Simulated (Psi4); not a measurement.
Psi4 was given this input:
```
memory 2 GB

molecule mol {
0 3
B    -0.000000   -0.000000   -0.862122
F     0.000000    0.000000    0.478957
}

set {
  basis def2-svp
  reference uks
}

energy('tpss')
print_variables()
```

Problem. Predict the dipole moment from TPSS/def2-SVP run with Psi4.

Solution. 0.62 D

Problem. Give the nuclear repulsion energy at the level TPSS/def2-SVP.

Solution. 17.7566 Eh

Problem. What is the computed <S^2> (TPSS/def2-SVP)?

Solution. 2.003

Problem. Estimate the total energy that TPSS/def2-SVP returns for this input.

Solution. -124.4543 Eh

Problem. Estimate the number of basis functions that TPSS/def2-SVP returns for this input.

Solution. 28

These values belong to the triplet set in the input, an excited state: BF's ground state is a singlet. The SCF solution isn't shown to be the lowest triplet.
